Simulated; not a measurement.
Problem. All-electron atom: Th0.25+ in [Rn] 7s2 6d(up 1, down 0.75) (fractional occupations, a model configuration). Calculated with a radial shooting solver on a logarithmic mesh with Libxc functionals: scalar-relativistic Kohn-Sham, BLYP, spin-polarised, spherical densities, point nucleus. Some entries of the table are withheld. Estimate them.

orbital,occ.,eigenvalue (eV),r(max) (bohr),<1/r> (bohr^-1)
1s down,1,-110074.8,0.008436,118.3
1s up,1,-110074.8,0.008436,118.3
2s up,1,-20412.75,0.04991,27.85
2s down,1,-20412.74,0.04991,27.85
2p up,3,-17073.72,0.04243,23.49
2p down,3,-17073.72,0.04243,23.49
3s up,1,-5116.942,0.1411,10.28
3s down,1,-5116.940,0.1411,10.28
3p up,3,-4185.232,0.1434,9.045
3p down,3,-4185.230,0.1434,9.045
3d up,5,-3351.902,0.1171,8.413
3d down,5,-3351.900,0.1171,8.413
4s up,1,-1287.363,0.3147,4.475
4s down,1,-1287.359,0.3147,4.475
4p up,3,-982.9148,0.3355,3.953
4p down,3,-982.9119,0.3355,3.953
4d up,5,-667.9921,0.3390,3.570
4d down,5,-667.9887,0.3390,3.570
4f up,7,-330.7947,0.2962,3.221
4f down,7,-330.7909,0.2962,3.221
5s up,1,-284.7341,0.6593,1.997
5s down,1,-284.7232,0.6593,1.997
5p up,3,-191.9658,0.7325,1.725
5p down,3,-191.9556,0.7325,1.725
5d up,5,-92.3153,0.8343,1.420
5d down,5,-92.3059,0.8343,1.420
6s up,1,-47.4468,1.410,(1)
6s down,1,-47.4035,1.410,(2)
6p up,3,-24.8215,1.676,0.6889
6p down,3,-24.7445,1.675,0.6896
7s up,1,-5.6147,3.461,0.3165
7s down,1,-5.5435,3.469,0.3152
6d up,1,-4.4217,2.416,(3)
6d down,0.75,-4.3249,2.416,(4)

Solution. 
(1) 6s up <1/r> (bohr^-1): 0.8580
(2) 6s down <1/r> (bohr^-1): 0.8585
(3) 6d up <1/r> (bohr^-1): 0.4196
(4) 6d down <1/r> (bohr^-1): 0.4186

The calculation behind this needed 0.36 s of wall time on one thread (processor not recorded).
